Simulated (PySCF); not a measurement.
Calculation: PBE-D3(BJ)/def2-TZVP // PBE0-D3(BJ)/def2-TZVP in PySCF 2.14.0. Isolated molecules, 0 K electronic values unless said otherwise. 

Reference species (SMILES): `C/C=[SiH]/C` (neutral, multiplicity 1).

```
Quantity                  Value
----------------------  -------
HOMO–LUMO gap           3.53 eV
S1 oscillator strength    0.014
```

Changed species: `C[C@@H]1C[SiH2]1`.

Problem. Give the shifts of the HOMO–LUMO gap and S1 oscillator strength.

Solution. the HOMO–LUMO gap goes up by 1.58 eV, to 5.11 eV; the S1 oscillator strength stays essentially unchanged.
